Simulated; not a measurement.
Values are calculated unless marked as measured or tabulated.
Species: Am II. Configuration: [Rn] 5f(5/2: 6, 7/2: 0) 7s2 (not the ground configuration).

Level of theory: Dirac Kohn-Sham, relativistic LDA (MacDonald-Vosko exchange, VWN5 correlation), spin-unpolarised, spherical densities, finite nucleus; Fermi nuclear charge, rms radius 5.9048 fm (a radial shooting solver on a logarithmic mesh with Libxc functionals).

Energy parts (hartree):
| part | energy |
|---|---|
| total | -30404.8198 |
| kinetic | 37655.2925 |
| electron-nucleus | -78914.5994 |
| Hartree | 11270.1169 |
| exchange-correlation | -415.6297 |

Orbitals (lengths in bohr, moments of r in powers of bohr):
orbital  occ.  eigenvalue (hartree)      <r>  small-component weight
1s1/2       2             -4560.150  0.01309                1.36e-01
2s1/2       2             -863.3071  0.05406                3.23e-02
2p1/2       2             -834.6975  0.04356                3.25e-02
2p3/2       4             -672.2366  0.05415                2.72e-02
3s1/2       2             -220.6421   0.1408                1.12e-02
3p1/2       2             -207.3532   0.1319                1.11e-02
3p3/2       4             -169.5524   0.1509                9.55e-03
3d3/2       4             -148.3409   0.1298                9.46e-03
3d5/2       6             -140.7571   0.1353                9.07e-03
4s1/2       2             -57.52434   0.3050                4.11e-03
4p1/2       2             -51.42146   0.3025                4.01e-03
4p3/2       4             -41.38848   0.3397                3.40e-03
4d3/2       4             -31.61842   0.3347                3.19e-03
4d5/2       6             -29.78063   0.3457                3.04e-03
4f5/2       6             -16.85428   0.3315                2.71e-03
4f7/2       8             -16.35981   0.3368                2.65e-03
5s1/2       2             -13.25205   0.6283                1.37e-03
5p1/2       2             -10.80649   0.6505                1.27e-03
5p3/2       4              -8.31999   0.7300                1.05e-03
5d3/2       4              -4.71511   0.8086                8.53e-04
5d5/2       6              -4.34195   0.8364                8.04e-04
5f5/2       6              -0.52323    1.256                3.91e-04
5f7/2       0              -0.47731    1.295                3.72e-04
6s1/2       2              -2.24201    1.380                3.36e-04
6p1/2       2              -1.51919    1.536                2.70e-04
6p3/2       4              -1.11224    1.780                2.01e-04
7s1/2       2              -0.38764    3.519                5.07e-05

The highest occupied level is 7s1/2 at -10.548 eV. The configuration is held as typed, so some empty levels lie below it. The electron density at the nucleus is 7.738e+06 e/bohr^3.

Timing: the run behind this took 0.22 s of wall time on one thread (processor not recorded).
